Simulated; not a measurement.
The numbers below are computed, except where a source is named.
Species: Tc+. Configuration: [Kr] 4d5 5s1 (the NIST ground configuration). Level of theory: Dirac Kohn-Sham, PBEsol, spin-unpolarised, spherical densities, point nucleus; open shells are shared between the two j in proportion to 2j + 1 (a radial shooting solver on a logarithmic mesh with Libxc functionals).

Radial electron density D(r) = 4 pi r^2 rho(r):

r (bohr),D(r) (e/bohr)
0.002769,5.390
0.003173,6.740
0.003664,8.493
0.004231,10.63
0.004887,13.21
0.005644,16.27
0.006518,19.84
0.007527,23.92
0.008693,28.46
0.01004,33.35
0.01159,38.40
0.01339,43.35
0.01546,47.87
0.01772,51.37
0.02046,53.90
0.02363,54.94
0.02729,54.42
0.03152,52.54
0.0364,49.95
0.04204,47.59
0.04855,46.58
0.05607,47.87
0.06475,51.73
0.07478,57.48
0.08636,63.40
0.09974,67.19
0.1143,67.05
0.132,62.46
0.1524,54.76
0.176,47.16
0.2033,43.04
0.2348,43.92
0.2711,48.21
0.3131,51.88
0.3616,50.94
0.4176,44.02
0.4823,33.21
0.557,22.56
0.6433,15.42
0.737,12.67
0.8511,12.49
0.9829,12.75
1.135,11.90
1.311,9.776
1.514,7.147
1.749,4.802
2.019,3.098
2.332,1.992
2.693,1.284
3.111,0.8050
3.592,0.4672
4.116,0.2505
4.753,0.1119
5.489,0.04183
6.339,0.01262
7.321,0.002945
8.455,0.0005121

D(r) has 4 maxima, at r = 0.0242, 0.106, 0.329, 0.967 bohr, and minima at 0.0485, 0.213, 0.798 bohr, inside which lie 2.06, 11.14, 29.26 electrons.

Run time: the calculation behind this took 0.18 s (wall time) on one thread (processor not recorded).
